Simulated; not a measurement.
All-electron atom: Cr15+ in [He] 2s1 2p5 3d1 (not the ground configuration).

Calculated with a radial shooting solver on a logarithmic mesh with Libxc functionals: Dirac Kohn-Sham, LDA (Slater exchange, Perdew-Wang correlation), spin-unpolarised, spherical densities, finite nucleus; open shells fill j = l - 1/2 first; Fermi nuclear charge, rms radius 3.6452 fm.

Energy parts (hartree):
total: -895.22686
kinetic: 906.46507
electron-nucleus: -1941.61855
Hartree: 169.96865
exchange-correlation: -30.04203

Orbitals (lengths in bohr, moments of r in powers of bohr; r(90%) holds 90 % of the orbital's charge):
| orbital | occ. | eigenvalue (hartree) | <r^2> | r(90%) | <r^4> |
|---|---|---|---|---|---|
| 1s1/2 | 2 | -237.9861 | 0.005421 | 0.113 | 0.00007537 |
| 2s1/2 | 1 | -43.58988 | 0.09324 | 0.434 | 0.01481 |
| 2p1/2 | 2 | -40.47526 | 0.07283 | 0.398 | 0.01046 |
| 2p3/2 | 3 | -40.11965 | 0.07422 | 0.401 | 0.01081 |
| 3s1/2 | 0 | -16.56051 | 0.5604 | 1.02 | 0.4581 |
| 3p1/2 | 0 | -15.58381 | 0.5375 | 1.01 | 0.4368 |
| 3p3/2 | 0 | -15.50187 | 0.5434 | 1.02 | 0.4460 |
| 3d3/2 | 1 | -14.17363 | 0.4378 | 0.939 | 0.3170 |
| 3d5/2 | 0 | -14.15692 | 0.4393 | 0.940 | 0.3189 |

The highest occupied level is 3d3/2 at -385.68 eV. The configuration is held as typed, so some empty levels lie below it. Summed over all electrons, <r^2> = 0.9102 bohr^2, which gives a Langevin (diamagnetic) susceptibility term of -0.721 x 10^-6 cm^3/mol.

Time and hardware: the calculation behind this took 5.4 s on one thread (processor not recorded).
